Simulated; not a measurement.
Rg, configuration [Rn] 5f14 6d10 7s1 (a chosen configuration; the ground configuration is not known). All-electron calculation, scalar-relativistic Kohn-Sham, r2SCAN, spin-unpolarised, spherical densities, finite nucleus; meta-GGA in the generalised Kohn-Sham scheme; Fermi nuclear charge, rms radius 6.05 fm (estimated from 0.836 A^(1/3) + 0.57 fm). Program: a radial shooting solver on a logarithmic mesh with Libxc functionals.

Local quantities along the radius. ELF = 1/(1 + alpha^2) is the electron localisation function; alpha = (tau - tau_W)/tau_unif compares the Pauli kinetic energy density with that of the uniform gas; r v_xc is r times the local exchange-correlation potential (hartree bohr, multiplicative part alone). tau is taken from the large components.

| r (bohr) | ELF | alpha | r v_xc |
|---|---|---|---|
| 0.0007172 | 1.000 | 0.01392 | -0.2026 |
| 0.0009797 | 1.000 | 0.01772 | -0.2368 |
| 0.001338 | 0.999 | 0.02355 | -0.2787 |
| 0.001829 | 0.999 | 0.03308 | -0.3286 |
| 0.002498 | 0.998 | 0.04988 | -0.3859 |
| 0.003413 | 0.993 | 0.08239 | -0.4500 |
| 0.004662 | 0.977 | 0.1522 | -0.5213 |
| 0.00637 | 0.909 | 0.3166 | -0.5979 |
| 0.008702 | 0.671 | 0.6997 | -0.5920 |
| 0.01189 | 0.377 | 1.285 | -0.5515 |
| 0.01624 | 0.374 | 1.294 | -0.6857 |
| 0.02219 | 0.625 | 0.7751 | -0.8911 |
| 0.03031 | 0.755 | 0.5691 | -1.040 |
| 0.04141 | 0.590 | 0.8338 | -1.058 |
| 0.05657 | 0.347 | 1.372 | -0.9655 |
| 0.07729 | 0.581 | 0.8499 | -1.375 |
| 0.1056 | 0.669 | 0.7039 | -1.532 |
| 0.1442 | 0.347 | 1.371 | -1.266 |
| 0.1971 | 0.587 | 0.8392 | -1.746 |
| 0.2692 | 0.658 | 0.7211 | -1.784 |
| 0.3678 | 0.287 | 1.576 | -1.398 |
| 0.5025 | 0.622 | 0.7802 | -1.817 |
| 0.6865 | 0.551 | 0.9020 | -1.696 |
| 0.9378 | 0.440 | 1.127 | -1.526 |
| 1.281 | 0.556 | 0.8936 | -1.462 |
| 1.75 | 0.502 | 0.9964 | -1.296 |
| 2.391 | 0.379 | 1.279 | -1.064 |
| 3.267 | 0.206 | 1.962 | -0.7277 |
| 4.463 | 0.047 | 4.518 | -0.4269 |
| 6.097 | 0.003 | 18.04 | -0.2201 |
| 8.329 | 0.000 | 143.4 | -0.06800 |

On this mesh the ELF has minima near r = 0.014, 0.057, 0.14, 0.37, 0.94 bohr, which separate the shells, and maxima near 0.030 (0.76), 0.091 (0.69), 0.23 (0.70), 0.59 (0.64), 1.3 (0.56).

Cost: the calculation behind this took 0.16 s on one thread of Arm Neoverse V2. The host was shared with other jobs, which can slow a run.
